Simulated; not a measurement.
Fe tetrafluorophthalocyanine (C32H12F4FeN8). Charge 0, multiplicity 3. Geometry PBE-D4/def2-SVP.

Cartesian coordinates in Å:
```
F 0.6137 -1.4007 -7.6703
C 0.3353 -0.7812 -6.5103
C -0.2480 0.5056 -6.5688
C -0.5554 1.1885 -5.3877
C -0.2651 0.5531 -4.1695
C 0.3184 -0.7332 -4.1348
C 0.6326 -1.4313 -5.3080
C 0.4786 -1.0776 -2.7275
N 1.0016 -2.2262 -2.3303
C 1.1466 -2.5348 -1.0524
N 0.7989 -1.7608 0.0475
C 1.1327 -2.4858 1.1849
N 0.9728 -2.1252 2.4475
C 0.4442 -0.9595 2.7861
N -0.0122 0.0400 1.9338
C -0.4815 1.0769 2.7279
N -1.0047 2.2251 2.3302
C -1.1489 2.5342 1.0524
N -0.8008 1.7604 -0.0476
C -1.1336 2.4859 -1.1850
N -0.9734 2.1255 -2.4475
C -0.4455 0.9596 -2.7865
N 0.0101 -0.0402 -1.9338
C -1.7139 3.7665 -0.8045
C -2.1998 4.8341 -1.5720
C -2.6944 5.9301 -0.8587
F -3.1750 6.9874 -1.5369
C -2.7133 5.9818 0.5537
C -2.2237 4.9065 1.3042
C -1.7230 3.7963 0.6072
C -0.3211 0.7324 4.1351
C -0.6354 1.4294 5.3090
C -0.3376 0.7786 6.5109
F -0.6166 1.3972 7.6713
C 0.2470 -0.5075 6.5687
C 0.5550 -1.1893 5.3869
C 0.2635 -0.5536 4.1693
C 1.7141 -3.7658 0.8044
C 2.2035 -4.8320 1.5719
C 2.6996 -5.9272 0.8585
F 3.1839 -6.9829 1.5367
C 2.7175 -5.9794 -0.5539
C 2.2249 -4.9054 -1.3044
C 1.7219 -3.7963 -0.6073
H -0.4484 0.9429 -7.5574
H -1.0090 2.1899 -5.4030
H 1.0858 -2.4316 -5.2925
H -2.1956 4.8167 -2.6703
H -3.1202 6.8824 1.0359
H -2.2271 4.9234 2.4035
H -1.0900 2.4291 5.2944
H 0.4478 -0.9455 7.5569
H 1.0097 -2.1902 5.4011
H 2.2000 -4.8147 2.6702
H 3.1262 -6.8792 -1.0358
H 2.2286 -4.9220 -2.4037
Fe -0.0011 -0.0001 0.0000
```

The 6-31G sets use Cartesian d functions. B3LYP takes the VWN-RPA correlation. Single mean-field runs in 6-31G, def2-SVP, def2-mTZVP are fitted with def2-universal-jkfit. At HF/6-31G the charge 0 triplet is spin-contaminated (final ⟨S²⟩ up to 6.16, 2.00 for a pure state).

Q: Estimate the α-spin orbital energies around the gap (eV) with HF/6-31G, PBE-D4/def2-SVP, r2SCAN-D4/def2-mTZVP, B97M-V/def2-SVP, B3LYP-D4/6-31G.

A: 
```json
{"orbital": "HOMO−5", "HF/6-31G": "-10.30", "PBE-D4/def2-SVP": "-6.40", "r2SCAN-D4/def2-mTZVP": "-6.72", "B97M-V/def2-SVP": "-6.54", "B3LYP-D4/6-31G": "-7.03"}
{"orbital": "HOMO−4", "HF/6-31G": "-10.23", "PBE-D4/def2-SVP": "-6.26", "r2SCAN-D4/def2-mTZVP": "-6.58", "B97M-V/def2-SVP": "-6.28", "B3LYP-D4/6-31G": "-6.94"}
{"orbital": "HOMO−3", "HF/6-31G": "-9.83", "PBE-D4/def2-SVP": "-5.91", "r2SCAN-D4/def2-mTZVP": "-6.28", "B97M-V/def2-SVP": "-6.03", "B3LYP-D4/6-31G": "-6.68"}
{"orbital": "HOMO−2", "HF/6-31G": "-9.63", "PBE-D4/def2-SVP": "-5.69", "r2SCAN-D4/def2-mTZVP": "-6.25", "B97M-V/def2-SVP": "-6.03", "B3LYP-D4/6-31G": "-6.67"}
{"orbital": "HOMO−1", "HF/6-31G": "-8.31", "PBE-D4/def2-SVP": "-5.55", "r2SCAN-D4/def2-mTZVP": "-5.92", "B97M-V/def2-SVP": "-5.50", "B3LYP-D4/6-31G": "-6.67"}
{"orbital": "HOMO", "HF/6-31G": "-6.93", "PBE-D4/def2-SVP": "-5.08", "r2SCAN-D4/def2-mTZVP": "-5.25", "B97M-V/def2-SVP": "-5.20", "B3LYP-D4/6-31G": "-5.53"}
{"orbital": "LUMO", "HF/6-31G": "0.78", "PBE-D4/def2-SVP": "-3.62", "r2SCAN-D4/def2-mTZVP": "-3.76", "B97M-V/def2-SVP": "-3.60", "B3LYP-D4/6-31G": "-3.17"}
{"orbital": "LUMO+1", "HF/6-31G": "2.21", "PBE-D4/def2-SVP": "-3.54", "r2SCAN-D4/def2-mTZVP": "-3.65", "B97M-V/def2-SVP": "-3.59", "B3LYP-D4/6-31G": "-3.16"}
{"orbital": "LUMO+2", "HF/6-31G": "2.53", "PBE-D4/def2-SVP": "-2.63", "r2SCAN-D4/def2-mTZVP": "-2.72", "B97M-V/def2-SVP": "-2.21", "B3LYP-D4/6-31G": "-1.52"}
{"orbital": "LUMO+3", "HF/6-31G": "2.69", "PBE-D4/def2-SVP": "-2.28", "r2SCAN-D4/def2-mTZVP": "-2.30", "B97M-V/def2-SVP": "-2.00", "B3LYP-D4/6-31G": "-1.34"}
{"orbital": "LUMO+4", "HF/6-31G": "2.94", "PBE-D4/def2-SVP": "-2.10", "r2SCAN-D4/def2-mTZVP": "-2.10", "B97M-V/def2-SVP": "-1.96", "B3LYP-D4/6-31G": "-1.08"}
{"orbital": "LUMO+5", "HF/6-31G": "3.18", "PBE-D4/def2-SVP": "-1.96", "r2SCAN-D4/def2-mTZVP": "-1.97", "B97M-V/def2-SVP": "-1.86", "B3LYP-D4/6-31G": "-1.00"}
{"orbital": "β HOMO", "HF/6-31G": "-9.79", "PBE-D4/def2-SVP": "-4.74", "r2SCAN-D4/def2-mTZVP": "-5.10", "B97M-V/def2-SVP": "-5.01", "B3LYP-D4/6-31G": "-5.43"}
{"orbital": "β LUMO", "HF/6-31G": "-0.69", "PBE-D4/def2-SVP": "-4.20", "r2SCAN-D4/def2-mTZVP": "-4.10", "B97M-V/def2-SVP": "-3.87", "B3LYP-D4/6-31G": "-3.43"}
```

Cost: 5 timed runs behind this (inputs of 57 atoms) took 13 to 61 s of wall time each (median 30 s), on one NVIDIA H100 GPU, with 4 threads of AMD EPYC 7R13. Among them: PBE-D4/def2-SVP single point, 13 s; B3LYP-D4/6-31G single point, 27 s; r2SCAN-D4/def2-mTZVP single point, 49 s; B97M-V/def2-SVP single point, 61 s. Launch command: `dft run in.yaml --threads 4 --pin off --events-out ev --progress --plain --max-ram 66560MiB --backend cuda --devices 0, --max-vram 37GiB`. This isn't a like-for-like benchmark. The hosts and some GPUs were shared, and the program was a development build.
